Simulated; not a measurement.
Consider the isomerisation: `BC(F)OC=O` → `OC1COB1F`.

Gas-phase electronic energies from the program, PBE0-D4/def2-TZVP geometries. CCSD(T)/CBS adds triple-zeta CCSD(T) − MP2 to the extrapolated MP2 energy (def2 sets, frozen cores). Functionals use def2-TZVPP. B3LYP here is the variant with VWN-RPA as its local correlation; programs differ in this. One conformer a species, not always the lowest.

**Question.** Is it downhill or uphill in electronic energy at CCSD(T)/CBS, and by how much? (Best estimate.)

**Answer.** The program gave: Downhill: ΔE = -297.0 kJ/mol.

**Question.** What do these levels give: PBE-D4, r2SCAN-D4, PBE0-D4, B3LYP-D4, ωB97M-V, B3LYP, HF/def2-TZVPP, MP2/def2-TZVPP, SCS-MP2/def2-TZVPP, CCSD(T)/def2-TZVPP, HF/CBS(def2), MP2/CBS(def2)? (Best estimate.)

**Answer.** The program gave: PBE-D4 -280.4, r2SCAN-D4 -281.6, PBE0-D4 -294.4, B3LYP-D4 -273.1, ωB97M-V -290.5, B3LYP -272.1, HF/def2-TZVPP -261.2, MP2/def2-TZVPP -302.7, SCS-MP2/def2-TZVPP -289.8, CCSD(T)/def2-TZVPP -291.2, HF/CBS(def2) -262.5, MP2/CBS(def2) -308.5 kJ/mol.

Largest T1 diagnostic among the species: 0.015.

From PBE to PBE0 (25 % exact exchange), in def2-TZVPP and without D4, ΔE moves by −14.1 kJ/mol. In def2-TZVPP, CCSD(T) changes the Hartree–Fock value by −30.1 kJ/mol (the triples alone add +1.7 kJ/mol) and MP2 changes it by −41.6 kJ/mol.

Wall times of runs on species here (10 atoms): PBE-D4/def2-TZVPP single point (2 runs), 1.2 to 1.4 s each; B3LYP-D4/def2-TZVPP single point (2 runs), 2 to 2.1 s each; wB97M-V/def2-TZVPP single point (2 runs), 4.3 to 5.5 s each; CCSD(T)/def2-TZVPP single point (2 runs), 42 to 43 s each. They ran on 4 threads of Intel Xeon 6975P-C. The hosts were shared with other jobs. The program was a development build.
